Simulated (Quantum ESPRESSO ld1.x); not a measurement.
Q: Bk2+, configuration [Rn] 5f7 7s2 (not the ground configuration). All-electron calculation, Dirac Kohn-Sham, PBEsol, spin-unpolarised, spherical densities, point nucleus; open shells fill j = l - 1/2 first. Program: ld1.x of Quantum ESPRESSO 7.5.

Spin-orbit splittings of the eigenvalues, e(l+1/2) - e(l-1/2), with zeta = 2 splitting/(2l+1) and mean radii in bohr:

| shell | occ. | splitting (eV) | zeta (eV) | <r> j=l-1/2 | <r> j=l+1/2 |
|---|---|---|---|---|---|
| 2p | 6 | 5000 | 3333 | 0.04176 | 0.05271 |
| 3p | 6 | ? | ? | 0.1271 | 0.1467 |
| 3d | 10 | 229.2 | 91.69 | 0.1261 | 0.1318 |
| 4p | 6 | 312.8 | 208.5 | 0.2909 | 0.3289 |
| 4d | 10 | 56.33 | 22.53 | 0.3235 | 0.3345 |
| 4f | 14 | 15.33 | 4.380 | 0.3190 | 0.3243 |
| 5p | 6 | 79.01 | 52.67 | 0.6212 | 0.7012 |
| 5d | 10 | 11.81 | 4.724 | 0.7712 | 0.7985 |
| 5f | 7 | 1.655 | 0.4730 | 1.117 | 1.146 |
| 6p | 6 | 13.65 | 9.100 | 1.437 | 1.666 |

Estimate the 3p splitting.

A: 1168 eV (zeta = 778.8 eV).

Run time: the calculation behind this took 0.95 s of wall time on one thread (processor not recorded).
